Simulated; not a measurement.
Nudged elastic band run: BF$_{2}$H$_{3}$S

input.yaml

```yaml
crystal:
  periodic: [false, false, false]
  atoms:
    - { symbol: B, position_ang: [0.056643, 0.488056, -0.110298] }
    - { symbol: F, position_ang: [-0.050358, 0.820512, 1.166301] }
    - { symbol: H, position_ang: [1.113461, 0.493691, -0.654754] }
    - { symbol: F, position_ang: [-1.054192, 0.237142, -0.783839] }
    - { symbol: S, position_ang: [0.324378, -2.654227, 0.731197] }
    - { symbol: H, position_ang: [-0.897272, -3.001304, 0.27543] }
    - { symbol: H, position_ang: [-0.13276, -2.413369, 1.978164] }
basis:
  gaussian: { orbitals: "6-31G*" }
hamiltonian:
  xc: b3lyp
neb:
  order_check: false
  images: 5
  f_tol: 0.03
  max_iterations: 60
  spring: 50.0
  final_atoms:
    - { symbol: B, position_ang: [0.11513672, -0.50186835, -0.40514965] }
    - { symbol: F, position_ang: [-0.20017021, 0.06794398, 2.11484333] }
    - { symbol: H, position_ang: [1.07516282, 0.19617166, -0.45357104] }
    - { symbol: F, position_ang: [-1.07339963, -0.06225637, -0.78213203] }
    - { symbol: S, position_ang: [0.34365433, -2.26188427, 0.05214829] }
    - { symbol: H, position_ang: [-0.95174296, -2.62907991, -0.06599383] }
    - { symbol: H, position_ang: [0.05125895, -0.83852574, 2.14205593] }
  initial_path:
    images:
      - { positions_ang: [[0.056643, 0.488056, -0.110298], [-0.050358, 0.820512, 1.166301], [1.113461, 0.493691, -0.654754], [-1.054192, 0.237142, -0.783839], [0.324378, -2.654227, 0.731197], [-0.897272, -3.001304, 0.27543], [-0.13276, -2.413369, 1.978164]] }
      - { positions_ang: [[0.04200387, 0.32493346, -0.07342825], [-0.03422177, 0.54695256, 1.33428279], [1.09175801, 0.32478029, -0.63170368], [-1.07761518, 0.16169275, -0.74579799], [0.24136045, -2.46215715, 0.71843549], [-0.82601541, -2.96107998, 0.12784047], [-0.07736997, -1.96462095, 1.87257216]] }
      - { positions_ang: [[0.02736473, 0.16181092, -0.0365585], [-0.01808554, 0.27339313, 1.50226459], [1.07005503, 0.15586959, -0.60865335], [-1.10103836, 0.08624351, -0.70775698], [0.1583429, -2.2700873, 0.70567398], [-0.75475882, -2.92085595, -0.01974907], [-0.02197994, -1.51587289, 1.76698032]] }
      - { positions_ang: [[0.0127256, -0.00131161, 0.00031125], [-0.00194931, -0.00016631, 1.67024638], [1.04835204, -0.01304112, -0.58560303], [-1.12446154, 0.01079426, -0.66971596], [0.07532535, -2.07801745, 0.69291247], [-0.68350223, -2.88063193, -0.1673386], [0.03341009, -1.06712484, 1.66138849]] }
      - { positions_ang: [[0.04686264, -0.16816386, -0.13484238], [-0.06802295, 0.02253712, 1.81844536], [1.05728897, 0.05669647, -0.54159236], [-1.1074409, -0.01355595, -0.70718799], [0.16476834, -2.13930639, 0.47932441], [-0.77291581, -2.79678126, -0.13355701], [0.03935971, -0.99092514, 1.82161097]] }
      - { positions_ang: [[0.08099968, -0.3350161, -0.26999601], [-0.13409658, 0.04524055, 1.96664435], [1.06622589, 0.12643407, -0.4975817], [-1.09042027, -0.03790616, -0.74466001], [0.25421133, -2.20059533, 0.26573635], [-0.86232939, -2.71293058, -0.09977542], [0.04530933, -0.91472544, 1.98183345]] }
      - { positions_ang: [[0.11513672, -0.50186835, -0.40514965], [-0.20017021, 0.06794398, 2.11484333], [1.07516282, 0.19617166, -0.45357104], [-1.07339963, -0.06225637, -0.78213203], [0.34365433, -2.26188427, 0.05214829], [-0.95174296, -2.62907991, -0.06599383], [0.05125895, -0.83852574, 2.14205593]] }
```

Run as:

```bash
$ dft run input.yaml --threads 1 --pin off --max-ram 2048MiB --backend cpu --events-out ev --progress --plain --runs-dir out
```

Output, in part (warnings, iteration lines, the closing report on the highest movable image, with atoms numbered from 0):

```
NEB end point (image 0): max|allowed force component| = 2.272e-2 eV/Å (the criterion of neb.relax_end_points is 1.000e-2)
NEB end point (image 6): max|allowed force component| = 1.076e-2 eV/Å (the criterion of neb.relax_end_points is 1.000e-2)
NEB iter   1: max|band force component| = 8.231e0 eV/Å  barrier→ = 3.8534 eV  barrier← = 2.6830 eV  Δτ_max = 0.2000 Å  (168 SCF iters)
NEB iter   2: max|band force component| = 5.021e0 eV/Å  barrier→ = 2.5863 eV  barrier← = 1.4159 eV  Δτ_max = 0.2000 Å  (159 SCF iters)
NEB iter   3: max|band force component| = 3.956e0 eV/Å  barrier→ = 1.7938 eV  barrier← = 0.6234 eV  Δτ_max = 0.1451 Å  (149 SCF iters)
NEB iter   4: max|band force component| = 9.517e-1 eV/Å  barrier→ = 1.6686 eV  barrier← = 0.4982 eV  Δτ_max = 0.2000 Å  (138 SCF iters)
NEB iter   5: max|band force component| = 7.811e-1 eV/Å  barrier→ = 1.6082 eV  barrier← = 0.4377 eV  Δτ_max = 0.0968 Å  (138 SCF iters)
NEB iter   6: max|band force component| = 5.540e-1 eV/Å  barrier→ = 1.5678 eV  barrier← = 0.3974 eV  CI = image 4  Δτ_max = 0.0926 Å  (138 SCF iters)
NEB iter   7: max|band force component| = 2.524e-1 eV/Å  barrier→ = 1.5536 eV  barrier← = 0.3831 eV  CI = image 4  Δτ_max = 0.1959 Å  (142 SCF iters)
NEB iter   8: max|band force component| = 3.366e0 eV/Å  barrier→ = 1.5482 eV  barrier← = 0.3778 eV  CI = image 4  Δτ_max = 0.0985 Å  (147 SCF iters)
NEB iter   9: max|band force component| = 1.292e0 eV/Å  barrier→ = 1.5466 eV  barrier← = 0.3762 eV  CI = image 4  Δτ_max = 0.2000 Å  (134 SCF iters)
NEB iter  10: max|band force component| = 3.325e0 eV/Å  barrier→ = 1.5464 eV  barrier← = 0.3759 eV  CI = image 4  Δτ_max = 0.0925 Å  (136 SCF iters)
NEB iter  11: max|band force component| = 1.055e0 eV/Å  barrier→ = 1.5463 eV  barrier← = 0.3758 eV  CI = image 4  Δτ_max = 0.0825 Å  (126 SCF iters)
NEB iter  12: max|band force component| = 3.293e-1 eV/Å  barrier→ = 1.5463 eV  barrier← = 0.3758 eV  CI = image 4  Δτ_max = 0.0840 Å  (121 SCF iters)
NEB iter  13: max|band force component| = 5.422e-1 eV/Å  barrier→ = 1.5463 eV  barrier← = 0.3758 eV  CI = image 4  Δτ_max = 0.0322 Å  (115 SCF iters)
NEB iter  14: max|band force component| = 2.188e-1 eV/Å  barrier→ = 1.5463 eV  barrier← = 0.3758 eV  CI = image 4  Δτ_max = 0.0424 Å  (114 SCF iters)
NEB iter  15: max|band force component| = 2.598e-1 eV/Å  barrier→ = 1.5463 eV  barrier← = 0.3758 eV  CI = image 4  Δτ_max = 0.0212 Å  (102 SCF iters)
NEB iter  16: max|band force component| = 4.959e-2 eV/Å  barrier→ = 1.5463 eV  barrier← = 0.3758 eV  CI = image 4  Δτ_max = 0.0222 Å  (101 SCF iters)
NEB iter  17: max|band force component| = 1.593e-2 eV/Å  barrier→ = 1.5463 eV  barrier← = 0.3758 eV  CI = image 4  Δτ_max = 0.0000 Å  (229 SCF iters)
Total energy: -16995.60414576 eV, -624.5769323223 hartree
Atom 0 at     0.073366    -0.280766    -0.043494 Å, force     0.000051     0.000025     0.000016 eV/Å
Atom 1 at    -0.156855    -0.001978     1.539230 Å, force     0.000009    -0.000020    -0.000018 eV/Å
Atom 2 at     1.087160     0.249791    -0.366570 Å, force    -0.000054    -0.000026     0.000008 eV/Å
Atom 3 at    -1.079738    -0.027458    -0.672011 Å, force    -0.000003     0.000007    -0.000008 eV/Å
Atom 4 at     0.353461    -2.242518     0.366235 Å, force     0.000023     0.000011    -0.000004 eV/Å
Atom 5 at    -0.934065    -2.605579     0.175285 Å, force    -0.000018    -0.000011    -0.000006 eV/Å
Atom 6 at     0.016571    -1.120991     1.603527 Å, force    -0.000008     0.000015     0.000013 eV/Å
Dipole moment:    -0.071041    -0.226162     0.180007 e Å
```

The run converged. Another band between the same ends (5 images) ends at a top of the same energy, where a vibrational analysis finds 1 clearly imaginary mode. The orbitals stay closed-shell, which can raise the energy where a bond breaks towards radicals; this wasn't checked here.

Final band (atoms are numbered from 1 in the order of the input):

```
image  path coordinate (Å)  energy (eV)  B1–F2 (Å)  S5–H7 (Å)  B1–S5 (Å)
    0                 0.00         0.00       1.32       1.35       3.26
    1                 0.55         0.01       1.33       1.35       3.20
    2                 1.09         0.10       1.33       1.35       2.86
    3                 1.64         0.60       1.39       1.38       2.36
    4                 2.19         1.55       1.62       1.70       2.02
    5                 2.72         1.27       2.11       2.18       1.88
    6                 3.25         1.17       2.60       2.55       1.83
```

The run took 3 min on 1 thread of Arm Neoverse V2 (shared host), peak memory 0.13 GiB.
